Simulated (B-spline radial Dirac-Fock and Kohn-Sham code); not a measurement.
**Elastic scattering of 54.9 eV electrons by the Es atom**

The computed values come from a radial finite-basis atomic code: relativistic (Dirac) partial waves in the static field of the Dirac-Fock atom with Furness-McCarthy exchange, without polarisation or absorption potentials. Below a few hundred eV the neglected polarisation potential matters, most of all at small angles.

```tsv
θ (°)	dσ/dΩ (Å²/sr)	Sherman function
0	41.6	0.000
0.5	41.6	0.001
1	41.4	0.001
2	40.9	0.002
4	38.7	0.004
8	31.3	0.010
12	22.4	0.017
16	14.6	0.028
24	5.21	0.068
32	1.86	0.120
45	0.494	0.103
60	0.0643	-0.051
75	0.0512	0.072
90	0.102	-0.318
105	0.167	-0.503
120	0.267	-0.284
135	0.0934	-0.242
150	0.0852	0.086
165	0.829	0.005
180	1.39	0.000
```

The total elastic cross section is 12.8 Å², the first transport cross section 2.95 Å² and the second, weighted with (3/2) sin²θ, 3.24 Å². The mean deflection is ⟨1 − cos θ⟩ = 0.231, and 10 % of the collisions scatter beyond 90°.

On this grid of angles the cross section has minima near 75°, 150°, from interference among the few low partial waves with large phase shifts.

Phase shifts modulo π (rad) for κ = −1 to −5: 0.903, 1.262, 1.253, 0.387, 0.696.
